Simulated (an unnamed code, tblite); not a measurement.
Cost and result up the ladder for trans-PdMe(PMe3)2F (C7H21FP2Pd) (32 atoms). Charge 0, multiplicity 1. Geometry: PBE-D4/def2-SVP.

| atom | x (Å) | y (Å) | z (Å) |
| --- | --- | --- | --- |
| Pd1 | 0.158 | -0.125 | -0.100 |
| C2 | 1.299 | -1.617 | -0.896 |
| H3 | 2.308 | -1.655 | -0.433 |
| H4 | 1.436 | -1.508 | -1.992 |
| H5 | 0.798 | -2.594 | -0.708 |
| P6 | 0.927 | -0.311 | 2.049 |
| C7 | 2.200 | -1.520 | 2.603 |
| C8 | 1.543 | 1.332 | 2.594 |
| C9 | -0.522 | -0.587 | 3.143 |
| H10 | 2.388 | -1.443 | 3.693 |
| H11 | 3.145 | -1.335 | 2.056 |
| H12 | 1.859 | -2.546 | 2.361 |
| H13 | 2.487 | 1.576 | 2.069 |
| H14 | 0.756 | 2.043 | 2.271 |
| H15 | 1.698 | 1.383 | 3.691 |
| H16 | -1.269 | 0.157 | 2.798 |
| H17 | -0.927 | -1.605 | 2.984 |
| H18 | -0.279 | -0.440 | 4.215 |
| F19 | -1.033 | 1.372 | 0.738 |
| P20 | -0.984 | 0.434 | -2.004 |
| C21 | -2.777 | 0.200 | -1.673 |
| C22 | -0.849 | 2.249 | -2.256 |
| C23 | -0.693 | -0.314 | -3.661 |
| H24 | -3.415 | 0.664 | -2.452 |
| H25 | -2.944 | 0.681 | -0.689 |
| H26 | -3.008 | -0.879 | -1.590 |
| H27 | -1.030 | 2.677 | -1.249 |
| H28 | 0.178 | 2.509 | -2.578 |
| H29 | -1.584 | 2.630 | -2.992 |
| H30 | 0.351 | -0.116 | -3.974 |
| H31 | -0.829 | -1.412 | -3.597 |
| H32 | -1.387 | 0.098 | -4.421 |

The unnamed code on 6 threads of Intel Xeon on a shared host; xTB runs through tblite. Times are rough, summed over both states, and most runs start from the orbitals of an earlier one. PBE0-D4/def2-SVP serves as the yardstick here, not as an exact answer. Differences are given only for rows in sets of like size (and for xTB, whose basis is part of the method), since another set adds its own error. The other state is a triplet at its own geometry.

In the def2 sets Pd takes a core potential, while STO-3G treats all electrons; there is no spin–orbit coupling. The xTB rows come from tblite. Correlated methods freeze 18 core orbitals; core or outer-core shells of Pd are correlated, in sets that lack core-valence functions. The name describes the singlet; other states may take another shape.

Second-order perturbation terms are unreliable where d shells bring near-degenerate states, and here MP2/def2-SVP lies more than 0.4 eV from the median of the functionals without such a term.

Correlated methods converge slowly with the basis, most of all in double-zeta sets.

xTB has no spin-polarisation term.

| level | functions | triplet − singlet (eV) | difference from PBE0-D4/def2-SVP (eV) | remarks |
| --- | --- | --- | --- | --- |
| HF/STO-3G | 106 | -0.17 | – | – |
| GFN1-xTB | 101 | 2.13 | 0.00 | – |
| GFN2-xTB | 80 | 1.98 | -0.15 | – |
| MP2/def2-SVP | 284 | 2.66 | 0.53 | test for broken spin undecided (singlet) |
| PBE0-D4/def2-SVP | 284 | 2.13 | 0.00 | – |
| PBE-D4/def2-SVP | 284 | 2.15 | 0.02 | – |

Task: Estimate how long each takes.

Result: HF/STO-3G 10 s; PBE-D4/def2-SVP 14 s; PBE0-D4/def2-SVP 25 s; MP2/def2-SVP 44 s. On shared hardware such times vary by a factor of up to 3.
